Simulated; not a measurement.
Geometry (Å), basis def2-TZVP:
```xyz
2

Si     0.00000     0.00000    -1.16886
S      0.00000     0.00000     1.02275
```

Output of a run of the program:

```
Functional definition: PBE
integrals: 0.01 GiB planned
513 factors; their error is unknown
mean field: 0.16 GiB planned
mean field evaluation 1: about -18699.8665 eV, gradient 1.6e1 eV
mean field evaluation 2: about -18670.5328 eV, gradient 5.7e1 eV
mean field evaluation 4: about -18701.7069 eV, gradient 6.6e0 eV
mean field evaluation 8: about -18702.0755 eV, gradient 1.2e-1 eV
mean field evaluation 16: about -18702.0671 eV, gradient 2.0e-5 eV
mean field evaluation 32: about -18701.5021 eV, gradient 5.5e0 eV
mean field evaluation 64: about -18701.7849 eV, gradient 4.8e-1 eV
mean field evaluation 96: about -18700.4161 eV, gradient 1.2e1 eV
mean field -18702.06710280 eV, -687.2882893115 hartree, gradient 1.1e-5 eV, S^2 2.009849; 13 other end points of the search recorded, 0 dependent functions left out
the calculation of the forces begins
reference -18702.06712922 eV, -687.2882902825 hartree; 16, 14 occupied and 58, 60 virtual orbitals, 513 factors
relax step   1: F+E_penalty+E_count = -18702.06710280 eV  Δ(F+E_penalty+E_count) = +0.000e0 eV  max|allowed force component| = 3.968e-2 eV/Å  Δτ_max = 0.0000 Å  (360 SCF iters, accepted)
these checks for a lower state are left out or cut short: starts, cluster_reference, orbital_swaps, neighbouring_geometries, increment
integrals: 0.01 GiB planned
513 factors; their error is unknown
mean field: 0.16 GiB planned
mean field -18702.06715975 eV, -687.2882914045 hartree, gradient 1.1e-5 eV, S^2 2.009846; 0 other end points of the search recorded, 0 dependent functions left out
the calculation of the forces begins
reference -18702.06718618 eV, -687.2882923755 hartree; 16, 14 occupied and 58, 60 virtual orbitals, 513 factors
relax step   2: F+E_penalty+E_count = -18702.06715975 eV  Δ(F+E_penalty+E_count) = -5.695e-5 eV  max|allowed force component| = 1.177e-2 eV/Å  Δτ_max = 0.0011 Å  (29 SCF iters, accepted)
these checks for a lower state are left out or cut short: starts, cluster_reference, orbital_swaps, neighbouring_geometries, increment
integrals: 0.01 GiB planned
513 factors; their error is unknown
mean field: 0.16 GiB planned
mean field evaluation 128: about -18702.0672 eV, gradient 9.0e-6 eV
mean field -18702.06716528 eV, -687.2882916076 hartree, gradient 1.2e-5 eV, S^2 2.009844; 0 other end points of the search recorded, 0 dependent functions left out
the calculation of the forces begins
reference -18702.06719170 eV, -687.2882925787 hartree; 16, 14 occupied and 58, 60 virtual orbitals, 513 factors
relax step   3: F+E_penalty+E_count = -18702.06716528 eV  Δ(F+E_penalty+E_count) = -5.527e-6 eV  max|allowed force component| = 4.838e-5 eV/Å  Δτ_max = 0.0005 Å  (27 SCF iters, accepted)
integrals: 0.01 GiB planned
513 factors; their error is unknown
mean field: 0.16 GiB planned
mean field evaluation 160: about -18701.6025 eV, gradient 3.2e0 eV
mean field evaluation 192: about -18701.7857 eV, gradient 4.7e-1 eV
mean field evaluation 224: about -18701.7358 eV, gradient 3.9e-2 eV
mean field -18702.06716528 eV, -687.2882916076 hartree, gradient 1.2e-5 eV, S^2 2.009844; 13 other end points of the search recorded, 0 dependent functions left out
the calculation of the forces begins
reference -18702.06719170 eV, -687.2882925787 hartree; 16, 14 occupied and 58, 60 virtual orbitals, 513 factors
Total energy: -18702.06719170 eV, -687.2882925787 hartree
Atom 0 at     0.000000    -0.000000    -1.170432 Å, force     0.000000    -0.000000    -0.000048 eV/Å
Atom 1 at    -0.000000     0.000000     1.024325 Å, force    -0.000000     0.000000     0.000048 eV/Å
Dipole moment:    -0.000000     0.000000    -0.030665 e Å
```

Task: Write an input that produces this run.

Result: This is not unique; one that fits is 
Input:
```yaml
crystal:
  periodic: [false, false, false]
  atoms:
    - {symbol: Si, position_ang: [-0.00000000, -0.00000000, -1.16885582]}
    - {symbol: S, position_ang: [0.00000000, 0.00000000, 1.02274885]}
basis:
  gaussian:
    orbitals: def2-TZVP
hamiltonian:
  xc: {name: PBE}
magnetization: {spin_polarized: true, initial_magnetization: 2}
relax: {f_tol: 0.003, max_steps: 100}
```
